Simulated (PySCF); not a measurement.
Bonds (- single, = double, # triple, : aromatic): Si1-C2 1.893 Å, C2:C3 1.392 Å, C3:C4 1.385 Å, C4:C5 1.386 Å, C5:C6 1.388 Å, C6:N7 1.319 Å, N7:C2 1.331 Å. Si1 carries H8, H9, H10; C3 carries H11; C4 carries H12; C5 carries H13; C6 carries H14.

Method: shieldings: GIAO PBE0/pcSseg-1, coordinates at the GFN2-xTB level, in PySCF 2.14 (single conformer, non-relativistic Hamiltonian, isolated molecule, averaged over atoms made equivalent by symmetry, fast rotation or ring inversion).

Scale: TMS for $^{13}$C and $^{1}$H and $^{29}$Si; $^{15}$N against NH3 (reference shieldings calculated alike).

```tsv
atoms	nucleus	count	Hirshfeld charge	δ (ppm)
Si1	$^{29}$Si	1	0.31	-74.5
H12	$^{1}$H	1	0.06	7.84
C3	$^{13}$C	1	-0.05	136.8
N7	$^{15}$N	1	-0.16	?
C2	$^{13}$C	1	-0.03	167.2
C4	$^{13}$C	1	-0.03	140.0
H14	$^{1}$H	1	0.05	?
H8/H9/H10	$^{1}$H	3	-0.07	4.52
C6	$^{13}$C	1	0.02	155.4
H13	$^{1}$H	1	0.06	7.34
C5	$^{13}$C	1	-0.05	?
H11	$^{1}$H	1	0.05	?
```

Q: Complete the table.

A: 
- C5: 127.6 ppm, aromatic CH; the aromatic region
- H14: 9.12 ppm, hydrogen on an aromatic CH next to a ring nitrogen; ring current plus the neighbouring ring nitrogen
- H11: 7.85 ppm, hydrogen on an aromatic CH; it sits in the deshielding region of the aromatic ring current
- N7: 384.2 ppm, pyridine-type ring nitrogen

Shifts are as computed. Against solution values, carbons near 30 ppm lie about +3 ppm off and those near 130 ppm about +5 ppm. Of 1211 compounds with measured shifts, 218 miss one by over three times the rms of a fit or turn the order of signals round; such compounds aren't used in these exercises. Experimental scales use liquid or dissolved standards, which lie at an offset from isolated NH3 (liquid NH3: subtract about 20 ppm). Unscaled 15N shifts of sp2 nitrogen come out 20 to 40 ppm too high even then.

Timing: the PBE0/pcSseg-1 NMR shielding run behind this (14 atoms in its input) took 24 s of wall time on one thread (processor not recorded).
